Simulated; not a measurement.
Task: Coulomb parameter of the 6d shell of the hassium ion Hs+ in the model configuration [Rn] 5f14 6d5.5 7s1.5, as a second difference U = [E(n + 0.25) + E(n - 0.25) - 2 E(n)] / (0.25)^2 with all orbitals relaxed. "Bare": the charge of the atom changes with n. "Screened": the 7s shell takes up the change at fixed total charge, which measures U(6d,6d) + U(7s,7s) - 2 U(6d,7s). Method: Dirac Kohn-Sham, PBE, spin-unpolarised, spherical densities, finite nucleus; open shells are shared between the two j in proportion to 2j + 1; Fermi nuclear charge, rms radius 5.97 fm (estimated from 0.836 A^(1/3) + 0.57 fm); computed with a radial shooting solver on a logarithmic mesh with Libxc functionals. Estimate both.

Result: U(bare) = 9.471 eV, U(screened by 7s) = 0.401 eV.

Cost: 5 timed runs behind this needed 0.21 s of wall time each, on one thread (processor not recorded).
